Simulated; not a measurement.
The mean radii <r> (bohr) of the occupied orbitals of an atom or ion are listed with their occupations. Method: scalar-relativistic Kohn-Sham, LDA (Slater exchange, VWN5 correlation), spin-polarised, spherical densities, finite nucleus; Fermi nuclear charge, rms radius of each element as measured or else 0.836 A^(1/3) + 0.57 fm; computed with a radial shooting solver on a logarithmic mesh with Libxc functionals.

orbital  occ.      <r>
1s up       1  0.01345
1s down     1  0.01345
2s up       1  0.05637
2s down     1  0.05637
2p up       3  0.05262
2p down     3  0.05262
3s up       1   0.1436
3s down     1   0.1436
3p up       3   0.1471
3p down     3   0.1471
3d up       5   0.1332
3d down     5   0.1332
4s up       1   0.2857
4s down     1   0.2856
4p up       3   0.2986
4p down     2   0.2986

Name the element and its charge. Open shells, if any, are filled with parallel spins first.

Answer. Z = 93, neptunium, charge +58: Np58+ in [Ar] 3d10 4s2 4p5. The 1s radius gives Z: for a bare nucleus <r> = (2 gamma + 1)/(2Z) with gamma = sqrt(1 - (Z/c)^2), 0.01327 bohr for Z = 93, and screening makes it slightly larger (0.01345 here). The occupations add up to 35, and the charge is Z minus that.

Timing: the calculation behind this took 0.17 s of wall time on one thread (processor not recorded).
